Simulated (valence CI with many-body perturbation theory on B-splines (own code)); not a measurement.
**Energy levels of Mt XLIV**

Calculated by configuration interaction combined with many-body perturbation theory (CI+MBPT): six valence electrons over a frozen Dirac-Fock core [Kr] 4d10 4f14, a basis of 9 s, 9 p, 8 d, 6 f, 3 g, 1 h functions for each j, with the one-electron correlation potential Σ1, the two-electron term Σ2, the three-electron term Σ3, Breit, model QED; selected CI, second order for the rest, scaled by the run's own slope (own B-spline code, finite nucleus).

The last digits are not significant, and no measured levels were compared; by estimate large intervals hold to a few tenths of a per cent, small ones and those within an open d or f shell to about a per cent. The list stops below the first excitations out of the core. The start configuration was taken from a lighter ion of the sequence.

Levels 1 to 16 of 16, with energies above the lowest level, (5s^2 5p1/2^2 5p3/2^2) J=2. "Leading %" is the weight of the configuration and term that name the level; weights of strongly mixed levels are sums over their largest components and can fall short, and the name can then belong to a minority configuration. In the jj column 3d3/2^4 stands for four electrons in 3d with j = 3/2. Lifetimes count E1, E2, E3, M1 and M2 decay at the calculated energies, and are blank where another channel may lead or the interval is too uncertain; long ones can be off by a factor of two.

```csv
No.,Configuration,Term,J,E (cm⁻¹),Leading %,Lifetime,Second component,Leading jj
1,5s²5p⁴,³P,2,0,68,,32 % 5s²5p⁴ ¹D,5s^2 5p1/2^2 5p3/2^2 (100 %)
2,5s²5p⁴,¹S,0,60189,65,180 ms,34 % 5s²5p⁴ ³P,5s^2 5p1/2^2 5p3/2^2 (100 %)
3,5s²5p³5d,³D°,2,1274400,32,32.1 ps,20 % 5s²5p³5d ³F°,5s^2 5p1/2^2 5p3/2 5d3/2 (99 %)
4,5s²5p³5d,³P°,0,1292300,64,6.70 s,24 % 5s²5p³5d ⁵D°,5s^2 5p1/2^2 5p3/2 5d3/2 (100 %)
5,5s²5p³5d,³D°,1,1299700,34,12.8 ps,28 % 5s²5p³5d ³P°,5s^2 5p1/2^2 5p3/2 5d3/2 (99 %)
6,5s²5p³5d,³F°,3,1301900,28,173 ps,21 % 5s²5p³5d ³G°,5s^2 5p1/2^2 5p3/2 5d3/2 (98 %)
7,5s²5p³5d,³F°,4,1583000,51,3.65 μs,24 % 5s²5p³5d ⁵D°,5s^2 5p1/2^2 5p3/2 5d5/2 (100 %)
8,5s²5p³5d,³D°,2,1613600,34,2.26 ps,22 % 5s²5p³5d ³P°,5s^2 5p1/2^2 5p3/2 5d5/2 (99 %)
9,5s²5p³5d,³D°,3,1680900,45,775 fs,17 % 5s²5p³5d ¹F°,5s^2 5p1/2^2 5p3/2 5d5/2 (98 %)
10,5s²5p³5d,³D°,1,1705800,34,1.27 ps,28 % 5s²5p³5d ³P°,5s^2 5p1/2^2 5p3/2 5d5/2 (99 %)
11,5s²5p⁴,³P,1,1757800,99,8.22 ns,,5s^2 5p1/2 5p3/2^3 (99 %)
12,5s²5p⁴,¹D,2,1785100,67,11.1 ns,32 % 5s²5p⁴ ³P,5s^2 5p1/2 5p3/2^3 (99 %)
13,5s²5p²5d²,³F,2,2569900,40,10.8 ps,22 % 5s²5p²5d² ⁵G,5s^2 5p1/2^2 5d3/2^2 (99 %)
14,5s²5p²5d²,³P,0,2629100,58,8.49 ps,26 % 5s²5p²5d² ⁵D,5s^2 5p1/2^2 5d3/2^2 (99 %)
15,5s5p⁵,³P°,2,2631200,95,605 fs,,5s 5p1/2^2 5p3/2^3 (95 %)
16,5s5p⁵,¹P°,1,2714100,58,293 fs,34 % 5s5p⁵ ³P°,5s 5p1/2^2 5p3/2^3 (92 %)
```

The ionisation energy to 5s²5p³ ²P°3/2 of the next ion comes out as 1732.7 eV. All 16 levels together are meant to be complete up to 2732400 cm⁻¹.

Time and hardware: the run behind this needed 6.5 min of wall time on one thread of Intel Xeon at 2.3 GHz. The host was shared with other jobs.
